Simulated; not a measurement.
Problem. Species: Rg I. Configuration: [Rn] 5f14 6d10 7p1 (a chosen configuration; the ground configuration is not known). Calculated with a radial shooting solver on a logarithmic mesh with Libxc functionals: Dirac Kohn-Sham, PBEsol, spin-unpolarised, spherical densities, finite nucleus; open shells fill j = l - 1/2 first; Fermi nuclear charge, rms radius 6.05 fm (estimated from 0.836 A^(1/3) + 0.57 fm). Some entries of the table are withheld. Estimate them.

| orbital | occ. | eigenvalue (eV) | <r^2> (bohr^2) |
|---|---|---|---|
| 1s1/2 | 2 | -186656.5 | 0.0001457 |
| 2s1/2 | 2 | -37744.99 | 0.002071 |
| 2p1/2 | 2 | -36787.57 | 0.001336 |
| 2p3/2 | 4 | -26494.11 | 0.002485 |
| 3s1/2 | 2 | -10077.75 | 0.01367 |
| 3p1/2 | 2 | -9603.162 | 0.01193 |
| 3p3/2 | 4 | -7120.891 | 0.01790 |
| 3d3/2 | 4 | -6368.380 | 0.01311 |
| 3d5/2 | 6 | -5938.990 | 0.01463 |
| 4s1/2 | 2 | -2855.497 | 0.06157 |
| 4p1/2 | 2 | -2622.711 | (1) |
| 4p3/2 | 4 | -1918.509 | (2) |
| 4d3/2 | 4 | -1553.902 | 0.07974 |
| 4d5/2 | 6 | -1438.989 | 0.08665 |
| 4f5/2 | 6 | -960.0347 | 0.07448 |
| 4f7/2 | 8 | -926.3677 | 0.07752 |
| 5s1/2 | 2 | -728.1824 | 0.2392 |
| 5p1/2 | 2 | -624.4931 | 0.2483 |
| 5p3/2 | 4 | -424.3767 | 0.3461 |
| 5d3/2 | 4 | -272.8042 | 0.3930 |
| 5d5/2 | 6 | -244.3196 | 0.4282 |
| 6s1/2 | 2 | -126.1313 | 1.015 |
| 6p1/2 | 2 | -89.4968 | (3) |
| 5f5/2 | 6 | -66.7724 | 0.6104 |
| 5f7/2 | 8 | -60.9450 | 0.6414 |
| 6p3/2 | 4 | -49.4778 | (4) |
| 6d3/2 | 4 | -9.3781 | 3.562 |
| 6d5/2 | 6 | -6.5940 | 4.338 |
| 7p1/2 | 1 | -3.0587 | 13.54 |
| 7p3/2 | 0 | -0.9834 | 32.14 |

Solution. 
(1) 4p1/2 <r^2> (bohr^2): 0.05971
(2) 4p3/2 <r^2> (bohr^2): 0.08388
(3) 6p1/2 <r^2> (bohr^2): 1.171
(4) 6p3/2 <r^2> (bohr^2): 1.798

The run behind this took 0.29 s of wall time on one thread (processor not recorded).
